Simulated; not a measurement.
A run for the program: U-CCSD(T)/cc-pVTZ on BFH4O (SMILES BF.O), a point of a bond scan (R = 0.960 Å).

Input:
```yaml
crystal:
  periodic: [false, false, false]
  atoms:
    - {symbol: B, position_ang: [-0.69712148, 0.24214872, 0.15347662]}
    - {symbol: H, position_ang: [-0.88619307, 0.36134801, 1.08753004]}
    - {symbol: H, position_ang: [-1.54976694, -0.17853158, -0.57952617]}
    - {symbol: F, position_ang: [0.15679436, 1.16836710, -0.40105240]}
    - {symbol: O, position_ang: [0.34632678, -1.19622151, 0.24625223]}
    - {symbol: H, position_ang: [1.12413546, -0.97129229, 0.77640151]}
    - {symbol: H, position_ang: [0.66293638, -1.39759941, -0.64584812]}
basis:
  gaussian:
    orbitals: cc-pVTZ
correlation: {method: ccsd_t, electrons: outside_noble_gas}
scf: {omitted_lower_state_checks: [cluster_reference]}
magnetization: {spin_polarized: true, initial_magnetization: 0}
```

The log:

```
WARN dft: RAYON_NUM_THREADS=1 ignored (pool sized by the plan → 1); use --threads N
Functional definition: HF
these checks for a lower state are left out or cut short: cluster_reference
integrals: 0.53 GiB planned
854 factors; integrals over basis functions are off by at most 1.1e-3 eV
mean field: 0.39 GiB planned
mean field evaluation 1: about -5478.1500 eV, gradient 2.4e1 eV
mean field evaluation 2: about -5478.1531 eV, gradient 2.4e1 eV
mean field evaluation 4: about -5480.3320 eV, gradient 2.0e0 eV
mean field evaluation 8: about -5480.3576 eV, gradient 8.0e-5 eV
mean field -5480.35764081 eV, -201.3994285800 hartree, gradient 1.2e-6 eV, S^2 0.000000; 0 other end points of the search recorded, 0 dependent functions left out
3 core orbitals not correlated
reference -5480.35764081 eV, -201.3994285800 hartree; 10, 10 occupied and 133, 133 virtual orbitals, 854 factors
second order -17.17850480 eV of doubles, -0.00000000 eV of singles
coupled cluster: 1.12 GiB planned
cycle   1  -17.23625985 eV  change   -5.8e-2 eV  update   7.6e-2
cycle   2  -17.58034860 eV  change   -3.4e-1 eV  update   2.1e-2
cycle   3  -17.65809888 eV  change   -7.8e-2 eV  update   1.1e-2
cycle   4  -17.65202579 eV  change    6.1e-3 eV  update   2.2e-3
cycle   5  -17.65069973 eV  change    1.3e-3 eV  update   1.0e-3
cycle   6  -17.65112117 eV  change   -4.2e-4 eV  update   3.0e-4
cycle   7  -17.65106781 eV  change    5.3e-5 eV  update   1.2e-4
cycle   8  -17.65104200 eV  change    2.6e-5 eV  update   3.3e-5
cycle   9  -17.65104870 eV  change   -6.7e-6 eV  update   1.2e-5
perturbative correction -0.52295698 eV, -0.0192183146 hartree
Total energy: -5498.53164649 eV, -202.0673109698 hartree
Checks for a lower state left out: cluster_reference
```

The calculation finished and met its thresholds.

Cost: very roughly 2.4 core-minutes.
